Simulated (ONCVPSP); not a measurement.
Scattering properties, ONCV potential for Lr (Z = 103)

ONCVPSP 4.0.1 input, shortened (lines: element, Z, core and valence counts, functional; n l f; lmax; l rc ep ncon nbas qcut; lloc lpopt rc5 dvloc0; l nproj debl; icmod fcfact rcfact), LDA (Perdew-Zunger), fully relativistic:

```
  Lr 103.00   13    5        3      upf
    1    0    2.00
    2    0    2.00
    2    1    6.00
    3    0    2.00
    3    1    6.00
    3    2   10.00
    4    0    2.00
    4    1    6.00
    4    2   10.00
    4    3   14.00
    5    0    2.00
    5    1    6.00
    5    2   10.00
    5    3   14.00
    6    0    2.00
    6    1    6.00
    7    0    2.00
    7    1    1.00
    3
    0    1.75    0.00    5    8    6.20
    1    2.30    0.00    3    8    7.40
    2    2.20    0.15    4    8    4.20
    3    0.85    0.00    4    7   14.00
    4    5    0.80    0.00
    0    2    2.30
    1    2    1.70
    2    2    1.20
    3    2    1.70
    3    6.00    1.50
```

Open shells are filled in proportion to 2j + 1.

In the d channel the program set the typed energies aside and used 0.050, 1.250 Ha (j = l + 1/2; the other j can differ).

The phase is arctan(r·R′/R) of the radial function R(r), unwrapped; energies in Ha, scanned from -4 to 5 Ha. A pole is an energy at which the radial function vanishes at the test radius. The pseudo phase is shifted by a multiple of π to meet the all-electron one at the reference energy, and phase errors are pseudo minus all-electron; the curves can meet again beyond the range given. Levels narrower than the energy grid can be missing from the lists of poles. Where the grid stepped over a known ghost or core level, its pole and its step of π were put in at the level’s energy.

Question: For each channel, where are the poles, and over which energies does the pseudopotential scatter like the atom?

Answer:

```
channel  radius (bohr)  reference energy (Ha)  poles, all-electron  poles, pseudo  unbroken range about the reference energy with phases within 0.05 rad  phase error 1 Ha above the reference energy (rad)
      s           1.77                  -0.25                -2.13          -2.13                                                        the whole range                                             -0.000
   p3/2           2.33                  -0.06          -0.70, 4.25    -0.70, 4.12                                                        the whole range                                             -0.001
   p1/2           2.33                  -0.11          -1.60, 3.12    -1.60, 3.07                                                              below 4.7                                             -0.001
   d5/2           2.24                   0.05                 1.16    -2.90, 1.16                                                             above -2.9                                             -0.000
   d3/2           2.24                   0.05                 0.98    -1.97, 0.98                                                             above -2.0                                             -0.000
   f7/2           0.86                  -0.47                 none           none                                                        the whole range                                             +0.000
   f5/2           0.86                  -0.57                 none           none                                                        the whole range                                             +0.000
```

Note: ghosts flagged at negative energy: s at -765.5 eV, p3/2 at -367.0 eV, d5/2 at -78.8 eV, p1/2 at -242.4 eV, d3/2 at -53.6 eV; GHOST(+) flagged for s at 217.5 eV. A true bound ghost makes a file unfit for plane-wave use.

Phases in the d3/2 channel:

```
E (Ha)  all-electron  pseudo
 -3.98         1.371   4.513
 -3.74         1.363   4.504
 -3.50         1.353   4.495
 -3.26         1.342   4.484
 -3.02         1.329   4.471
 -2.78         1.314   4.455
 -2.54         1.296   4.437
 -2.30         1.274   4.415
 -2.06         1.246   4.385
 -1.82         1.209   1.210
 -1.58         1.159   1.159
 -1.34         1.086   1.086
 -1.10         0.970   0.970
 -0.86         0.762   0.763
 -0.62         0.343   0.344
 -0.38        -0.362  -0.362
 -0.14        -0.930  -0.930
  0.10        -1.216  -1.216
  0.34        -1.370  -1.370
  0.58        -1.466  -1.466
  0.82        -1.534  -1.534
  1.06        -1.588  -1.588
  1.30        -1.636  -1.636
  1.54        -1.683  -1.683
  1.78        -1.733  -1.733
  2.02        -1.793  -1.794
  2.26        -1.874  -1.874
  2.50        -1.996  -1.997
  2.74        -2.212  -2.215
  2.98        -2.654  -2.665
  3.22        -3.397  -3.417
  3.46        -3.958  -3.973
  3.70        -4.229  -4.239
  3.94        -4.370  -4.378
  4.18        -4.456  -4.462
  4.42        -4.513  -4.519
  4.66        -4.554  -4.560
  4.90        -4.586  -4.592
```

Run time: the ONCVPSP run behind this took 11 s on one thread (processor not recorded).
